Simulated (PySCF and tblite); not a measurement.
Results of a calculation; reference values are marked as such.
5 constitutional isomers of C4HFN2Se:

```json
{"isomer": "A", "SMILES": "[N:1]#[C:2][c:3]1[cH:4][n:5][c:6]([F:7])[se:8]1"}
{"isomer": "B", "SMILES": "[CH:1]#[C:2][c:3]1[n:4][se:5][n:6][c:7]1[F:8]"}
{"isomer": "C", "SMILES": "[N:1]#[C:2][c:3]1[se:4][n:5][cH:6][c:7]1[F:8]"}
{"isomer": "D", "SMILES": "[N:1]#[C:2][c:3]1[cH:4][c:5]([F:6])[se:7][n:8]1"}
{"isomer": "E", "SMILES": "[N:1]#[C:2][c:3]1[se:4][cH:5][n:6][c:7]1[F:8]"}
```

Each isomer is a Boltzmann average at 298.15 K over at most 3 conformers: GFN2-xTB geometries, energies B3LYP/pcSseg-1 (IEF-PCM, dichloromethane) (D3(BJ) added where defined), GIAO shieldings B3LYP/pcSseg-1 (IEF-PCM, dichloromethane), GFN2-xTB thermal terms. Programs: PySCF with density fitting and tblite.

(1) What shifts does each isomer give (ppm)?

Spin–orbit effects of the heavy atoms on shieldings are missing. Shifts are unscaled: against experiment ¹³C can be off by 15 ppm or more and ¹H by 0.8 ppm.

Results:

(1) 
A: ¹H (against TMS): 7.98 (H4, 1H). ¹³C (against TMS): 199.5 (C6), 156.5 (C4), 120.9 (C2), 120.7 (C3).

B: ¹H (against TMS): 3.40 (H1, 1H). ¹³C (against TMS): 172.3 (C7), 137.8 (C3), 92.9 (C1), 78.4 (C2).

C: ¹H (against TMS): 8.79 (H6, 1H). ¹³C (against TMS): 171.7 (C7), 159.1 (C6), 131.2 (C3), 117.0 (C2).

D: ¹H (against TMS): 7.50 (H4, 1H). ¹³C (against TMS): 215.4 (C5), 145.0 (C3), 122.0 (C4), 120.6 (C2).

E: ¹H (against TMS): 9.38 (H5, 1H). ¹³C (against TMS): 181.5 (C5), 177.7 (C7), 118.6 (C2), 99.9 (C3).

Run time: the run behind this (9 atoms in its input) took 4.1 min of wall time on one thread of Intel Xeon Platinum 8259CL, with a peak memory of 0.9 GiB. The host was shared with other jobs.
